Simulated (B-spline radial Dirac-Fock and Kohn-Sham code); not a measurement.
These are calculated numbers from an atomic code on a B-spline grid; the model is Dirac-Fock energy differences between relaxed states, corrected for Breit and QED terms. No correlation.

Q: Identify the element and charge state from the binding energies below (tabulated ground configuration; the least bound level is included).

```csv
level,binding energy (eV)
L2,36148.5
L3,28264.8
M2,12450.9
M3,10491.8
M5,9460.4
N3,5228.3
"N4,5",4864.8
```

A: Sg⁶⁸⁺: Z = 106 with 38 electrons, [Kr] 4d2.

Q: Identify the element and charge state from the binding energies below (tabulated ground configuration; the least bound level is included).

```tsv
level	binding energy (eV)
L1	26299.5
M3	5406.7
N2	1907.4
N6	814.8
O1	690.4
O5	385.8
P2,3	240.0
```

A: Cf¹⁴⁺: Z = 98 with 84 electrons, [Xe] 4f14 5d10 5f3 6s2 6p1.

Q: Identify the element and charge state from the binding energies below (tabulated ground configuration; the least bound level is included).

```csv
level,binding energy (eV)
2s,26891.7
3p3/2,5370.3
4p1/2,1794.0
5d5/2,228.3
6p1/2,118.1
6p3/2,99.30
5f,93.55
```

A: Es⁶⁺: Z = 99 with 93 electrons, [Rn] 5f7.

Q: Identify the element and charge state from the binding energies below (tabulated ground configuration; the least bound level is included).

```tsv
level	binding energy (eV)
1s	54213.9
2s	12104.9
2p1/2	11701.4
2p3/2	10988.4
3s	4914.0
```

A: Gd⁵²⁺: Z = 64 with 12 electrons, [Ne] 3s2. The hydrogen-like estimate √(E/Ry) = 63.1 for the K level lies 0.9 below Z (screening lowers it, relativity raises it); the outermost level, at 4914.0 eV, fixes the charge.

Q: Identify the element and charge state from the binding energies below (tabulated ground configuration; the least bound level is included).

```
level  binding energy (eV)
   1s              12977.7
   2s               1980.6
2p1/2               1797.7
   3s                512.1
3p1/2                446.0
3p3/2                439.0
   3d                337.7
```

A: Se¹¹⁺: Z = 34 with 23 electrons, [Ar] 3d5. The hydrogen-like estimate √(E/Ry) = 30.9 for the K level lies 3.1 below Z; the outermost level, at 337.7 eV, fixes the charge.
